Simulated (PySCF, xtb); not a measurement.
C₂H₃ClF₂Si, SMILES C(=C/[Si@@H](Cl)F)/F.

GFN2-xTB in xtb at its own geometry gives an orbital gap of 4.65 eV and a dipole moment of 1.79 D.

The structure is a stationary point at PBE0-D3(BJ)/def2-SVP. The structure was generated by enumeration; whether it is a known compound was not checked. The values are those of a single conformer.

**Question.** What does r2SCAN/def2-TZVP (PySCF) give? (An estimate is asked for; the answer gives what the named calculation found.)

**Answer.** gap 5.50 eV (levels -7.39 and -1.88 eV), dipole 2.47 D.
